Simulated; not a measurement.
A set of 12 reactions (ligand exchange), with CCSD(T)/CBS values in kJ/mol:

```json
{"reaction": "`Cl[SiH2]O[SiH](Cl)Cl` + `CO[SiH2]N` → `CO[SiH2]N[SiH2]Cl` + `O[SiH](Cl)Cl`", "ΔE": "42.8"}
{"reaction": "`CC1=[C]([AlH2])C1` + `N=C=CO` → `N=C=C[O][AlH2]` + `CC1=CC1`", "ΔE": "-98.5"}
{"reaction": "`N[SiH2][SnH3]` + `[NH2][GeH2][OH]` → `N[SiH2][O][GeH2][NH2]` + `[SnH4]`", "ΔE": "-110.6"}
{"reaction": "`B[NH][AlH][Cl]` + `BCO` → `BC[O][AlH][Cl]` + `BN`", "ΔE": "-62.8"}
{"reaction": "`[NH2][GeH]` + CH₃SH → `C[S][GeH]` + NH₃", "ΔE": "-45.0"}
{"reaction": "`[GaH2][GeH3]` + `CNBF` → `C[N]([GeH3])BF` + `[GaH3]`", "ΔE": "38.4"}
{"reaction": "`OC([SiH3])([SiH3])S` + `[CH3][Ge][OH]` → `[CH3][Ge][O][SiH3]` + `OC([SiH3])S`", "ΔE": "-92.4"}
{"reaction": "`C=C(O)B([SiH3])Cl` + `[OH][In]([SH])[Br]` → `[SiH3][O][In]([SH])[Br]` + `C=C(O)BCl`", "ΔE": "-121.6"}
{"reaction": "`BN(C)[SiH2][SiH3]` + `OCCO` → `OCCO[SiH3]` + `BN(C)[SiH3]`", "ΔE": "-87.7"}
{"reaction": "`C[NH][SnH2][SiH3]` + `N[SiH2][SeH]` → `N[SiH2][Se][SiH3]` + `C[NH][SnH3]`", "ΔE": "-37.4"}
{"reaction": "`C=C[SiH](O)[SiH](O)O` + `O[SiH](F)F` → `O[SiH](O)O[SiH](F)F` + `C=C[SiH2]O`", "ΔE": "-154.8"}
{"reaction": "`[SiH3][SiH2]Br` + `C#CO` → `C#CO[SiH2]Br` + SiH₄", "ΔE": "-92.3"}
```

Gas-phase electronic energies from the program, PBE0-D4/def2-TZVP geometries. CCSD(T)/CBS is the MP2 limit (def2-TZVPP, def2-QZVPP) plus CCSD(T) − MP2 in def2-TZVPP, frozen cores. This one scheme is used for every species. DFT in def2-TZVPP. B3LYP here is the variant with VWN-RPA as its local correlation; programs differ in this. def2 core potentials past Kr. For Br, Ga, Ge, In, Se, Sn outer-core shells are correlated without core-valence functions, which leaves a few kJ/mol of doubt a bond. Scalar relativity is left out up to krypton. One conformer a species, not always the lowest. Close contacts that the SMILES don't draw, and that count in the energies: H···Al 1.99 Å in `B[NH][AlH][Cl]`; O···B 1.68 Å in `BCO`.

(1) Give the mean, mean absolute and largest difference (level minus CCSD(T)/CBS, kJ/mol) for: PBE-D4, r2SCAN-D4, PBE0-D4, ωB97X-V, ωB97M-V, r2SCAN, PBE0, B3LYP, SCS-MP2/def2-TZVPP, HF/def2-QZVPP, SCS-MP2/def2-QZVPP, HF/CBS(def2), MP2/CBS(def2), CCSD/CBS(def2). (An estimate is asked.)

The largest T1 diagnostic in the set is 0.015, for `N=C=C[O][AlH2]` (customary mark 0.02).

CCSD(T)/CBS is a level of theory with its own doubt, and the functionals carry their triple-zeta basis error, so these figures describe this set and don't rank the functionals.

Answers

(1) The calculation gave: 
```
             level   mean  mean absolute  largest
            PBE-D4   13.4           16.0     29.8
         r2SCAN-D4    2.6            3.9      7.1
           PBE0-D4    8.5           10.2     18.7
           ωB97X-V    0.5            3.3      8.8
           ωB97M-V   -0.9            2.3     -8.2
            r2SCAN    2.7            3.6      7.1
              PBE0    8.7            9.8     18.6
             B3LYP   -0.6            5.2    -17.7
SCS-MP2/def2-TZVPP   -6.7            8.3    -13.5
     HF/def2-QZVPP  -18.5           23.2    -50.3
SCS-MP2/def2-QZVPP   -6.5            7.9    -14.0
      HF/CBS(def2)  -18.6           23.5    -50.4
     MP2/CBS(def2)   -3.3            3.8     -8.7
    CCSD/CBS(def2)   -2.0            3.3     -8.0
```

Wall-clock times of runs on species here (4 to 15 atoms): PBE-D4/def2-TZVPP single point (48 runs), 0.4 to 7.5 s each on 2 to 4 threads, plus one NVIDIA H100 GPU for 5 of the runs; r2SCAN-D4/def2-TZVPP single point (48 runs), 0.65 to 10 s each on 2 to 4 threads, plus one NVIDIA H100 GPU for 5 of the runs; wB97X-V/def2-TZVPP single point (48 runs), 0.9 to 18 s each on 2 to 4 threads, plus one NVIDIA H100 GPU for 5 of the runs; CCSD(T)/def2-QZVPP single point (15 runs), 3.9 s to 4 min each on 2 to 4 threads, plus one NVIDIA H100 GPU for 8 of the runs; CCSD(T)/def2-TZVPP single point (48 runs), 1 s to 18 min each on 2 to 4 threads, plus one NVIDIA H100 GPU for 13 of the runs; PBE0-D4/def2-TZVP vibrational analysis (32 runs), 7.5 s to 7.9 min each on 2 to 4 threads, plus one NVIDIA H100 GPU for one of the runs. They ran on various AMD EPYC, Arm Neoverse and Intel Xeon processors (where recorded). Some hosts and some GPUs were shared, so the times are rough. The program was a development build.
